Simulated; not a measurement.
C2H7InOS can be A, `C[CH](O)[InH][SH]`, or B, `C[CH2][In]([OH])[SH]`.

Computed with an electronic-structure code on PBE0-D4/def2-TZVP structures; ΔE is electronic, products minus reactants. CCSD(T)/CBS adds triple-zeta CCSD(T) − MP2 to the extrapolated MP2 energy (def2 sets, frozen cores). Functionals use def2-TZVPP. B3LYP here is the variant with VWN-RPA as its local correlation; programs differ in this. Elements past krypton have def2 core potentials. For In outer-core shells are correlated without core-valence functions, which leaves a few kJ/mol of doubt a bond. One conformer a species, not always the lowest.

Question: Which is lower in electronic energy at CCSD(T)/CBS, and by how much? (An estimate is asked.)

Answer: the program gave: B, by 32.8 kcal/mol.

Question: Give E(B) − E(A) in kcal/mol with B3LYP-D4, MP2/def2-TZVPP, r2SCAN-D4, CCSD(T)/def2-TZVPP, CCSD/def2-TZVPP, HF/def2-TZVPP, PBE0-D4. (Estimate.)

Answer: The calculation gave: B3LYP-D4 -29.4, MP2/def2-TZVPP -33.8, r2SCAN-D4 -29.6, CCSD(T)/def2-TZVPP -31.1, CCSD/def2-TZVPP -31.2, HF/def2-TZVPP -31.2, PBE0-D4 -28.5. None reverses the order clearly.

Largest T1 diagnostic: 0.014.

The D4 term adds +0.8 kcal/mol with B3LYP and +0.4 kcal/mol with PBE0; it sums over pairs of atoms, weighted by their polarisabilities, and B3LYP, whose exchange is more repulsive, gets the larger term.

Wall-clock times of runs on species here (12 atoms): B3LYP-D4/def2-TZVPP single point (2 runs), 2.6 to 3.8 s each; PBE0-D4/def2-TZVP relaxation (2 runs), 35 to 78 s each. They ran on one NVIDIA H100 GPU, with 2 threads of AMD EPYC 7R13. The hosts and some GPUs were shared, so the times are rough. The program was a development build.
